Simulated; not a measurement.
The numbers below are computed, except where a source is named.
Species: Ir3+. Configuration: [Xe] 4f14 5d6 (the NIST ground configuration).

Code: a radial shooting solver on a logarithmic mesh with Libxc functionals. Model: Dirac Kohn-Sham, exchange-only B88, spin-unpolarised, spherical densities, finite nucleus; open shells are shared between the two j in proportion to 2j + 1; Fermi nuclear charge, rms radius 5.4032 fm.

Energy parts (eV):
part                   energy
total              -485705.61
kinetic             553312.85
electron-nucleus  -1216612.19
Hartree             186976.76
exchange             -9383.03

Orbitals (lengths in bohr, moments of r in powers of bohr; <r^-3> diverges for s and p1/2):
\begin{tabular}{lrrrr}
orbital & occ. & eigenvalue (eV) & <r^2> & <r^-3> \\ \hline
1s1/2 & 2 & -76021.25 & 0.0004197 & - \\
2s1/2 & 2 & -13314.90 & 0.006361 & - \\
2p1/2 & 2 & -12760.15 & 0.004516 & - \\
2p3/2 & 4 & -11132.17 & 0.005709 & 18750 \\
3s1/2 & 2 & -3137.130 & 0.04140 & - \\
3p1/2 & 2 & -2887.676 & 0.03783 & - \\
3p3/2 & 4 & -2531.236 & 0.04431 & 4313 \\
3d3/2 & 4 & -2113.147 & 0.03412 & 750.4 \\
3d5/2 & 6 & -2036.107 & 0.03589 & 628.8 \\
4s1/2 & 2 & -692.8822 & 0.2024 & - \\
4p1/2 & 2 & -587.4808 & 0.2074 & - \\
4p3/2 & 4 & -503.1390 & 0.2411 & 1022 \\
4d3/2 & 4 & -330.0034 & 0.2579 & 158.1 \\
4d5/2 & 6 & -314.3475 & 0.2701 & 129.5 \\
4f5/2 & 6 & -94.1260 & 0.3454 & 25.75 \\
4f7/2 & 8 & -91.0038 & 0.3556 & 24.50 \\
5s1/2 & 2 & -127.9626 & 1.070 & - \\
5p1/2 & 2 & -94.7091 & 1.268 & - \\
5p3/2 & 4 & -80.9345 & 1.507 & 164.3 \\
5d3/2 & 2.4 & -36.5599 & 2.708 & 14.91 \\
5d5/2 & 3.6 & -35.1224 & 2.874 & 11.94 \\
6s1/2 & 0 & -30.6219 & 6.495 & - \\
6p1/2 & 0 & -23.3013 & 8.770 & - \\
6p3/2 & 0 & -21.4838 & 10.13 & 22.24 \\
\end{tabular}

The highest occupied level is 5d5/2 at -35.122 eV. The density falls to 0.001 e/bohr^3 at r = 3.40 bohr.

The calculation behind this needed 0.2 s (wall time) on one thread (processor not recorded).
